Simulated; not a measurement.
Two isomers of C2H6AlClO2: A = `C[O][Al]([Cl])[O]C`, B = `C[O][Al]([OH])[CH2]Cl`.

Isolated molecules relaxed with PBE0-D4/def2-TZVP; ΔE leaves out vibrations. CCSD(T)/CBS is the MP2 limit (def2-TZVPP, def2-QZVPP) plus CCSD(T) − MP2 in def2-TZVPP, frozen cores. Functionals use def2-TZVPP. Each species was taken in one conformer, which may not be the lowest.

(1) Which is lower in electronic energy at CCSD(T)/CBS, and by how much? (An estimate is asked.)

(2) Give E(B) − E(A) in kJ/mol with PBE0-D4, HF/def2-TZVPP, ωB97M-V, B2PLYP, MP2/def2-TZVPP, PBE-D4, r2SCAN-D4. (Estimate.)

Largest T1 diagnostic: 0.012.

## Answers

(1) Computed: A, by 128.4 kJ/mol.

(2) The program gave: PBE0-D4 127.7, HF/def2-TZVPP 158.0, ωB97M-V 128.3, B2PLYP 134.1, MP2/def2-TZVPP 130.8, PBE-D4 120.0, r2SCAN-D4 131.7. None reverses the order clearly.

In def2-TZVPP, CCSD(T) changes the Hartree–Fock value by −27.1 kJ/mol (the triples alone add −4.2 kJ/mol) and MP2 changes it by −27.2 kJ/mol. From PBE to PBE0 (25 % exact exchange), in def2-TZVPP and without D4, E(B) − E(A) moves by +7.5 kJ/mol.

Wall times of runs on species here (12 atoms): PBE0-D4/def2-TZVPP single point (2 runs), 3.6 to 3.7 s each; PBE0-D4/def2-TZVP relaxation (2 runs), 20 to 46 s each. They ran on one NVIDIA H100 GPU, with 2 threads of AMD EPYC 7R13. The hosts and some GPUs were shared, and the program was a development build.
